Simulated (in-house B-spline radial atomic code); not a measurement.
The protactinium ion Pa⁵³⁺: [Kr] (4d3/2)2

Method: Dirac-Hartree-Fock, average of the jj configuration, Fermi nucleus of rms radius 5.69952 fm. Calculated with an all-electron radial atomic-structure program (B-spline basis).

Effective charges: Z_r = [3n² - l(l+1)]/(2<r>) from the radius, Z_e = n√(-2ε) from the energy, and Slater's rules. Values are occupation-weighted means over j. An effective charge above Z reflects the relativistic contraction of the inner shells.

```csv
shell,electrons,ε (eV),<r> (bohr),Z_r,Z_e,Slater
1s,2,-116250,0.01388,108.08,92.44,90.70
2s,2,-24110,0.05743,104.48,84.19,86.85
2p,6,-20895,0.05331,93.80,78.38,86.85
3s,2,-8159.2,0.1475,91.49,73.47,79.75
3p,6,-7228.6,0.1499,83.38,69.15,79.75
3d,10,-6288.6,0.1374,76.43,64.50,69.85
4s,2,-3798.5,0.2985,80.41,66.84,63.25
4p,6,-3442.8,0.3105,74.06,63.63,63.25
4d,2,-3120.5,0.3054,68.76,60.58,54.65
```

The least bound orbital is 4d3/2 at -3121 eV, while the most diffuse is 4p3/2 (<r> = 0.3189 bohr against 0.3054 bohr): energy order and size order differ.

For the 1s electron the small component carries 12.4 % of the norm, the zero-frequency Breit interaction raises the level by 492.8 eV, self-energy by 334.9 eV, and vacuum polarisation lowers it by 82.2 eV.

Cost: the run behind this took 0.33 s (wall time) on one thread (processor not recorded).
